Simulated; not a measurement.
Species: H3BNO, SMILES `N[B-]O` (charge -1, multiplicity 1).

Problem. Give a relaxed geometry from the program with B3LYP-D3(BJ)/def2-TZVPD.

Solution. One answer among several that fit: the end point of this relaxation (other conformers can exist; outside a Z-matrix the atoms follow the SMILES, hydrogens last).
Z-matrix (Å, degrees):
```
N
H 1 1.0024
H 1 1.0331 2 114.42
B 1 1.4260 2 123.72 3 180.00
O 4 1.3884 1 115.74 2 179.98
H 5 0.9925 4 112.54 1 0.00
```
